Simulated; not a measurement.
`O=C=[N][GaH2]`. Total charge 0; spin multiplicity 1. All single points use the PBE0-D4/def2-TZVP geometry.

```xyz
6

O    -2.497   -1.434   -0.375
C    -1.493   -0.856   -0.219
N    -0.469   -0.266   -0.059
Ga    1.107    0.635    0.164
H     2.324   -0.250    0.555
H     1.028    2.170   -0.067
```

**Question.** What is the dipole moment at PBE/def2-TZVPP? (An estimate is asked.)

**Answer.** The calculation gave: 2.80 D, with components (2.41, 1.38, 0.35) D in this frame, pointing from negative to positive charge.

**Question.** And with r2SCAN, B3LYP, ωB97M-V? (Best estimate.)

**Answer.** The program gave: r2SCAN 2.90 D, B3LYP 3.03 D, ωB97M-V 3.08 D.

**Question.** Give the Mulliken charges with PBE, B3LYP, ωB97M-V in def2-TZVPP. (Best estimate.)

**Answer.** The calculation gave: 
```tsv
atom	PBE	B3LYP	ωB97M-V
O1	-0.19	-0.24	-0.27
C2	0.20	0.28	0.35
N3	-0.20	-0.28	-0.36
Ga4	0.23	0.30	0.29
H5	-0.02	-0.03	-0.01
H6	-0.02	-0.03	-0.01
```

B3LYP here is the variant with VWN-RPA as its local correlation; programs differ in this.

Wall-clock times of runs on this molecule (6 atoms): PBE0-D4/def2-TZVPP single point, 1.5 s; B97M-V/def2-TZVPP single point, 4.4 s; PBE0-D4/def2-TZVP relaxation, 9 s; PBE0-D4/def2-TZVP vibrational analysis, 47 s. They ran on 4 threads of Arm Neoverse V1. The hosts were shared, so the times are rough. The program was a development build.
